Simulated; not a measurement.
The numbers below are computed, except where a source is named.
Task: Pu, 94 electrons, occupied as [Rn] 5f8 (not the ground configuration). Level of theory: Dirac Kohn-Sham, PBE, spin-unpolarised, spherical densities, finite nucleus; open shells are shared between the two j in proportion to 2j + 1; Fermi nuclear charge, rms radius 5.8948 fm (a radial shooting solver on a logarithmic mesh with Libxc functionals). Some entries of the table are withheld. Estimate them.

orbital,occ.,eigenvalue (hartree),<r> (bohr)
1s1/2,2,-4478.528,0.01323
2s1/2,2,-843.2320,0.05470
2p1/2,2,-814.6902,(1)
2p3/2,4,-658.1065,(2)
3s1/2,2,-214.2215,0.1425
3p1/2,2,-201.0024,0.1336
3p3/2,4,-164.7207,0.1525
3d3/2,4,(3),0.1313
3d5/2,6,(4),0.1369
4s1/2,2,-55.14680,0.3092
4p1/2,2,-49.10507,0.3070
4p3/2,4,-39.54392,0.3439
4d3/2,4,-29.87253,0.3398
4d5/2,6,-28.12533,0.3507
4f5/2,6,-15.40152,0.3379
4f7/2,8,-14.93772,0.3433
5s1/2,2,-12.22269,0.6405
5p1/2,2,-9.83196,0.6643
5p3/2,4,-7.51354,0.7440
5d3/2,4,(5),(6)
5d5/2,6,(7),(8)
6s1/2,2,-1.73923,1.434
6p1/2,2,-1.06316,1.619
6p3/2,4,-0.71834,1.897
5f5/2,3.42857,-0.04204,1.604
5f7/2,4.57143,-0.01010,3.725

Result: 
(1) 2p1/2 <r> (bohr): 0.04413
(2) 2p3/2 <r> (bohr): 0.05463
(3) 3d3/2 eigenvalue (hartree): -143.5734
(4) 3d5/2 eigenvalue (hartree): -136.2981
(5) 5d3/2 eigenvalue (hartree): -3.99895
(6) 5d3/2 <r> (bohr): 0.8294
(7) 5d5/2 eigenvalue (hartree): -3.65496
(8) 5d5/2 <r> (bohr): 0.8579

The run behind this took 1.5 s on one thread of Arm Neoverse V2. The host was shared with other jobs, which can slow a run.
